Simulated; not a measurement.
Relaxation of [NbO2Cl2]− (start shape: tetrahedral). Method: PBE0-D3(BJ)/def2-TZVPD with def2 ECPs, restricted.

Input:
```yaml
crystal:
  periodic: [false, false, false]
  atoms:
    - { symbol: Nb, position_ang: [0.1104, 0.0, 0.0781] }
    - { symbol: O, position_ang: [0.1104, 0.0, 2.1327] }
    - { symbol: O, position_ang: [2.0475, 0.0, -0.6068] }
    - { symbol: Cl, position_ang: [-1.1342, 2.1557, -0.802] }
    - { symbol: Cl, position_ang: [-1.1342, -2.1557, -0.802] }
basis:
  gaussian: { orbitals: def2-TZVPD }
hamiltonian:
  xc: pbe0
  dispersion: d3bj
total_charge: -1
magnetization:
  spin_polarized: false
relax:
  f_tol: 0.004
  max_steps: 150
  escape_saddle: false
```

Output:

```
[...]
integrals: 0.17 GiB planned
1355 factors; their error is unknown
mean field: 1.36 GiB planned
mean field evaluation 1: about -30665.6314 eV, gradient 9.0e1 eV
mean field evaluation 2: about -30145.2067 eV, gradient 4.0e2 eV
mean field evaluation 4: about -30671.7290 eV, gradient 8.8e1 eV
mean field evaluation 8: about -30685.0398 eV, gradient 5.0e0 eV
mean field evaluation 16: about -30685.1812 eV, gradient 1.0e-3 eV
mean field -30685.18117870 eV, -1127.6596091546 hartree, gradient 3.6e-5 eV, S^2 0.000000; 0 other end points of the search recorded, 0 dependent functions left out
the calculation of the forces begins
reference -30685.18123216 eV, -1127.6596111189 hartree; 32, 32 occupied and 180, 180 virtual orbitals, 1355 factors
relax step   1: F+E_penalty+E_count = -30685.31359056 eV  Δ(F+E_penalty+E_count) = +0.000e0 eV  max|allowed force component| = 8.037e0 eV/Å  Δτ_max = 0.0000 Å  (37 SCF iters, accepted)
these checks for a lower state are left out or cut short: starts, cluster_reference, orbital_swaps, neighbouring_geometries, increment
integrals: 0.17 GiB planned
1355 factors; their error is unknown
mean field: 1.37 GiB planned
mean field -30688.56019438 eV, -1127.7837856904 hartree, gradient 1.2e-5 eV, S^2 0.000000; 0 other end points of the search recorded, 0 dependent functions left out
the calculation of the forces begins
reference -30688.56024548 eV, -1127.7837875680 hartree; 32, 32 occupied and 180, 180 virtual orbitals, 1355 factors
relax step   2: F+E_penalty+E_count = -30688.70069664 eV  Δ(F+E_penalty+E_count) = -3.387e0 eV  max|allowed force component| = 3.587e0 eV/Å  Δτ_max = 0.1949 Å  (40 SCF iters, accepted)
these checks for a lower state are left out or cut short: starts, cluster_reference, orbital_swaps, neighbouring_geometries, increment
integrals: 0.17 GiB planned
1355 factors; their error is unknown
mean field: 1.40 GiB planned
mean field evaluation 32: about -30689.1138 eV, gradient 1.6e0 eV
mean field -30689.22854900 eV, -1127.8083472696 hartree, gradient 1.3e-5 eV, S^2 0.000000; 0 other end points of the search recorded, 0 dependent functions left out
the calculation of the forces begins
reference -30689.22859898 eV, -1127.8083491061 hartree; 32, 32 occupied and 180, 180 virtual orbitals, 1355 factors
relax step   3: F+E_penalty+E_count = -30689.37654327 eV  Δ(F+E_penalty+E_count) = -6.758e-1 eV  max|allowed force component| = 2.194e0 eV/Å  Δτ_max = 0.1949 Å  (40 SCF iters, accepted)
these checks for a lower state are left out or cut short: starts, cluster_reference, orbital_swaps, neighbouring_geometries, increment
integrals: 0.17 GiB planned
1355 factors; their error is unknown
mean field: 1.40 GiB planned
mean field -30689.34146142 eV, -1127.8124967243 hartree, gradient 2.5e-5 eV, S^2 0.000000; 0 other end points of the search recorded, 0 dependent functions left out
the calculation of the forces begins
reference -30689.34151170 eV, -1127.8124985722 hartree; 32, 32 occupied and 180, 180 virtual orbitals, 1355 factors
relax step   4: F+E_penalty+E_count = -30689.49005658 eV  Δ(F+E_penalty+E_count) = -1.135e-1 eV  max|allowed force component| = 1.350e-1 eV/Å  Δτ_max = 0.0555 Å  (34 SCF iters, accepted)
these checks for a lower state are left out or cut short: starts, cluster_reference, orbital_swaps, neighbouring_geometries, increment
integrals: 0.17 GiB planned
1355 factors; their error is unknown
mean field: 1.40 GiB planned
mean field -30689.34413631 eV, -1127.8125950247 hartree, gradient 2.7e-5 eV, S^2 0.000000; 0 other end points of the search recorded, 0 dependent functions left out
the calculation of the forces begins
reference -30689.34418657 eV, -1127.8125968719 hartree; 32, 32 occupied and 180, 180 virtual orbitals, 1355 factors
relax step   5: F+E_penalty+E_count = -30689.49311196 eV  Δ(F+E_penalty+E_count) = -3.055e-3 eV  max|allowed force component| = 7.924e-3 eV/Å  Δτ_max = 0.0166 Å  (34 SCF iters, accepted)
these checks for a lower state are left out or cut short: starts, cluster_reference, orbital_swaps, neighbouring_geometries, increment
integrals: 0.17 GiB planned
1355 factors; their error is unknown
mean field: 1.40 GiB planned
mean field -30689.34414812 eV, -1127.8125954587 hartree, gradient 2.5e-5 eV, S^2 0.000000; 0 other end points of the search recorded, 0 dependent functions left out
the calculation of the forces begins
reference -30689.34419837 eV, -1127.8125973056 hartree; 32, 32 occupied and 180, 180 virtual orbitals, 1355 factors
relax step   6: F+E_penalty+E_count = -30689.49316678 eV  Δ(F+E_penalty+E_count) = -5.481e-5 eV  max|allowed force component| = 3.323e-3 eV/Å  Δτ_max = 0.0053 Å  (36 SCF iters, accepted)
integrals: 0.17 GiB planned
1355 factors; their error is unknown
mean field: 1.40 GiB planned
mean field evaluation 64: about -30689.2527 eV, gradient 1.6e-1 eV
mean field -30689.34414812 eV, -1127.8125954587 hartree, gradient 2.5e-5 eV, S^2 0.000000; 1 other end points of the search recorded, 0 dependent functions left out
the calculation of the forces begins
reference -30689.34419837 eV, -1127.8125973056 hartree; 32, 32 occupied and 180, 180 virtual orbitals, 1355 factors
Total energy: -30689.49321703 eV, -1127.8180736403 hartree
Atom 0 at     0.111327    -0.000000     0.078732 Å, force     0.003323     0.000000     0.002376 eV/Å
Atom 1 at     0.146180     0.000000     1.805547 Å, force    -0.000392     0.000000    -0.002125 eV/Å
Atom 2 at     1.751004    -0.000000    -0.464003 Å, force    -0.002125    -0.000000     0.000329 eV/Å
Atom 3 at    -1.004305     1.961602    -0.710138 Å, force    -0.000403     0.000349    -0.000290 eV/Å
Atom 4 at    -1.004305    -1.961602    -0.710138 Å, force    -0.000403    -0.000349    -0.000290 eV/Å
Dipole moment:    -0.286738    -0.000000    -0.202757 e Å
```

Vibrations at the relaxed geometry, end of the output:

```
integrals: 0.17 GiB planned
1355 factors; their error is unknown
mean field: 1.40 GiB planned
mean field -30689.34415606 eV, -1127.8125957508 hartree, gradient 2.5e-6 eV, S^2 0.000000; 0 other end points of the search recorded, 0 dependent functions left out
the calculation of the forces begins
reference -30689.34420632 eV, -1127.8125975977 hartree; 32, 32 occupied and 180, 180 virtual orbitals, 1355 factors
Total energy: -30689.49321703 eV, -1127.8180736403 hartree
Atom 0 at     0.111327     0.000000     0.078732 Å, force     0.003333    -0.000000     0.002357 eV/Å
Atom 1 at     0.146180     0.000000     1.805547 Å, force    -0.000394     0.000000    -0.002118 eV/Å
Atom 2 at     1.751004     0.000000    -0.464003 Å, force    -0.002128     0.000000     0.000334 eV/Å
Atom 3 at    -1.004305     1.961602    -0.710138 Å, force    -0.000405     0.000349    -0.000286 eV/Å
Atom 4 at    -1.004305    -1.961602    -0.710138 Å, force    -0.000405    -0.000349    -0.000286 eV/Å
Dipole moment:    -0.286737     0.000000    -0.202754 e Å
Vibrations: 97.38 157.59 177.49 207.58 297.08 376.11 381.35 941.81 990.93 cm⁻¹, zero-point energy 0.224865 eV
```

Outcome: the intended bonds are there, in a shape that is tetrahedral; minimum. Bonds are judged by distance (1.2 times the sum of covalent radii, 1.32 for bridging hydrogen, 1.5 where pieces are held stiffly; atoms across a flat four-ring of two O, N, S or halogen bridges, and doubly bridged s-block atoms, are not joined).
